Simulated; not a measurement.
C$_{3}$H$_{8}$As, doublet, geometry from GFN2-xTB; B3LYP/6-31G* run with an electronic-structure code.

A correct input:

The input:
Input:
```yaml
crystal:
  periodic: [false, false, false]
  atoms:
    - {symbol: C, position_ang: [-1.06519029, 1.78483099, 0.03108030]}
    - {symbol: C, position_ang: [-0.76655125, 0.36846721, -0.33389339]}
    - {symbol: C, position_ang: [-1.95211724, -0.52631047, -0.48317032]}
    - {symbol: As, position_ang: [0.91553816, -0.40089944, 0.22269269]}
    - {symbol: H, position_ang: [-1.54395907, 1.85767815, 1.01530513]}
    - {symbol: H, position_ang: [-1.75664549, 2.22927244, -0.68771601]}
    - {symbol: H, position_ang: [-0.15135721, 2.38131331, 0.05400838]}
    - {symbol: H, position_ang: [-2.65585291, -0.11386931, -1.20908699]}
    - {symbol: H, position_ang: [-2.50022148, -0.63413665, 0.46085300]}
    - {symbol: H, position_ang: [-1.64900049, -1.52122396, -0.81434270]}
    - {symbol: H, position_ang: [0.99654841, -1.34845491, -0.94467525]}
    - {symbol: H, position_ang: [1.75088179, 0.61717613, -0.50730393]}
basis:
  gaussian:
    orbitals: 6-31G*
hamiltonian:
  xc: b3lyp
magnetization: {spin_polarized: true, initial_magnetization: 1}
```

It converges to -2354.70002 Eh.

Edit:
```diff
   atoms:
-    - {symbol: C, position_ang: [-1.06519029, 1.78483099, 0.03108030]}
+    - {symbol: C, position: [-1.06519029, 1.78483099, 0.03108030]}
```

### Question
Predict the outcome of the edited job.

### Answer
position was typed without its unit. The program stops before any SCF cycle: `Error: invalid value for 'crystal.atoms': an atom of a molecule in open space has symbol and position_ang alone`.

Edit:
Input:
```diff
   gaussian:
-    orbitals: 6-31G*
+  orbitals: 6-31G*
 hamiltonian:
```

### Question
What does the program do after this edit?

### Answer
The block under gaussian lost its indent. The program stops before any SCF cycle: `Error: YAML parse error: error: line 17 column 11: 'gaussian:' is empty; name the basis at 'orbitals', or remove the key`.

Edit:
Input:
```diff
-    - {symbol: H, position_ang: [1.75088179, 0.61717613, -0.50730393]}
+    - {symbol: H, position_ang: [1.16614125, -0.09547677, 0.00369370]}
 basis:
```

### Question
Predict the outcome of the edited job.

### Answer
Two atoms were placed far too close. The run ends without an error, but with the wrong result: -2350.70509 Eh against -2354.70002 Eh for the correct input (3.99 Eh).

Edit:
```diff
 magnetization: {spin_polarized: true, initial_magnetization: 1}
+scf: {max_iter: 200}
```

### Question
Predict the outcome of the edited job.

### Answer
A plane-wave key was typed in a Gaussian-basis run. The program stops before any SCF cycle: `Error: invalid value for 'basis.gaussian': such a run doesn't read scf.max_iter; remove what it names`.
